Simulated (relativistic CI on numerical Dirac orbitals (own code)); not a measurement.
## Ac⁴³⁺: q coefficients and field-shift factors

These numbers are calculated, not measured: Dirac-Coulomb-Breit CI, orbitals from a KLI potential per configuration, derivatives by finite differences, unscaled Slater integrals, QED left out (own radial code, finite nucleus).

Configurations in the expansion (outside the closed core [Ar] 3d10): 4s²4p⁶4d¹⁰, 4s²4p⁶4d⁹4f, 4s²4p⁵4d¹⁰4f, 4s4p⁶4d¹⁰4f, 4s²4p⁶4d⁹5s, 4s²4p⁶4d⁹5p. Double excitations out of closed p, d and f shells are left out; levels of such configurations are missing from the list, as are those of other unlisted configurations, and high levels can miss mixing partners.

With x = (α/α₀)² − 1 an excitation energy changes as ω = ω₀ + qx; K = 2q/ω₀ is the relative enhancement. Terms are leading LS components, so labels can repeat. The field-shift factor is F = δν/δ⟨r²⟩ for the transition from the lowest level.

Lowest level 4s²4p⁶4d¹⁰ ¹S0.

```tsv
Level	ω₀ (cm⁻¹)	q (cm⁻¹)	K	F (GHz/fm²)
4s²4p⁶4d⁹4f ³P°0	2127506	10470	0.00984	67.5
4s²4p⁶4d⁹4f ³P°1	2160142	19830	0.0184	68.6
4s²4p⁶4d⁹4f ³H°5	2202798	8004	0.00727	68.6
4s²4p⁶4d⁹4f ³D°2	2209544	16600	0.015	69
4s²4p⁶4d⁹4f ³F°3	2239737	12380	0.0111	68.8
4s²4p⁶4d⁹4f ³G°4	2247037	10190	0.00907	69.3
4s²4p⁶4d⁹4f ³H°6	2283755	103000	0.0902	76.4
4s²4p⁶4d⁹4f ¹D°2	2294944	104100	0.0907	76.3
4s²4p⁶4d⁹4f ³F°4	2337268	105400	0.0902	76.5
4s²4p⁶4d⁹4f ³G°5	2356128	104500	0.0887	77.6
4s²4p⁶4d⁹4f ³D°3	2364628	104600	0.0884	77.7
4s²4p⁶4d⁹4f ³D°1	2415704	190400	0.158	82
4s²4p⁶4d⁹4f ³H°4	2556824	375800	0.294	92.3
4s²4p⁶4d⁹4f ¹D°2	2577718	382800	0.297	92.4
4s²4p⁶4d⁹4f ³G°3	2633660	381100	0.289	93.7
4s²4p⁶4d⁹4f ³D°2	2643522	466700	0.353	99.6
4s²4p⁶4d⁹4f ³H°5	2674286	472900	0.354	101
4s²4p⁶4d⁹4f ³F°3	2705995	472300	0.349	101
4s²4p⁶4d⁹4f ³G°4	2715659	475200	0.35	101
4s²4p⁶4d⁹4f ¹P°1	2969373	294600	0.198	94.8
4s²4p⁵4d¹⁰4f ³D1	4538577	489000	0.215	137
4s²4p⁵4d¹⁰4f ³D2	4587311	501700	0.219	138
4s²4p⁵4d¹⁰4f ³G4	4588585	489100	0.213	138
```

At this charge energies of transitions that change n are usually good to better than 1 %, and those within a shell (Δn = 0) to a few per cent.
